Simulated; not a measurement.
Reaction (cleavage of the Sn–Si bond): `C[SiH](F)[SnH3]` + `CCO` → `CC[O][SnH3]` + `C[SiH2]F`

Calculated with an electronic-structure code (gas phase, PBE0-D4/def2-TZVP geometries, no zero-point term in ΔE). CCSD(T)/CBS is the MP2 limit (def2-TZVPP, def2-QZVPP) plus CCSD(T) − MP2 in def2-TZVPP, frozen cores. Functionals use def2-TZVPP. B3LYP here is the variant with VWN-RPA as its local correlation; programs differ in this. Elements past krypton have def2 core potentials. For Sn outer-core shells are correlated without core-valence functions, which leaves a few kJ/mol of doubt a bond. Each species was taken in one conformer, which may not be the lowest.

| level | ΔE (kJ/mol) | difference from CCSD(T)/CBS |
| --- | --- | --- |
| PBE-D4 | 14.9 | 16.5 |
| r2SCAN-D4 | 3.6 | 5.2 |
| PBE0-D4 | 15.6 | 17.2 |
| B3LYP-D4 | 1.4 | 3.0 |
| ωB97X-V | -0.6 | 1.0 |
| ωB97M-V | 2.4 | 4.0 |
| B2PLYP | -3.9 | -2.3 |
| PBE | 14.5 | 16.1 |
| r2SCAN | 3.6 | 5.2 |
| PBE0 | 15.1 | 16.7 |
| B3LYP | 0.6 | 2.2 |
| HF/def2-TZVPP | -12.0 | -10.4 |
| MP2/def2-TZVPP | -4.4 | -2.8 |
| SCS-MP2/def2-TZVPP | -10.3 | -8.7 |
| CCSD/def2-TZVPP | -1.1 | 0.5 |
| CCSD(T)/def2-TZVPP | -1.5 | 0.1 |
| HF/def2-QZVPP | -14.2 | -12.6 |
| MP2/def2-QZVPP | -5.3 | -3.7 |
| SCS-MP2/def2-QZVPP | -10.9 | -9.3 |
| HF/CBS(def2) | -14.5 | -12.9 |
| MP2/CBS(def2) | -4.5 | -2.9 |
| CCSD/CBS(def2) | -1.2 | 0.4 |
| CCSD(T)/CBS | -1.6 | 0 |

Largest T1 diagnostic among the species: 0.013.

In def2-TZVPP, CCSD(T) changes the Hartree–Fock value by +10.4 kJ/mol (the triples alone add −0.4 kJ/mol) and MP2 changes it by +7.6 kJ/mol.

CCSD(T)/CBS has its own doubt, a few kJ/mol and more with outer-core shells, so smaller differences from it don't rank the levels.

Wall-clock times of runs on species here (8 to 12 atoms): PBE-D4/def2-TZVPP single point (4 runs), 1.8 to 3.3 s each on 2 to 4 threads; CCSD(T)/def2-TZVPP single point (4 runs), 1.9 s to 4.6 min each on 2 to 4 threads, plus one NVIDIA H100 GPU for one of the runs. They ran on various AMD EPYC and Arm Neoverse processors (where recorded). Some hosts and some GPUs were shared with other jobs. The program was a development build.
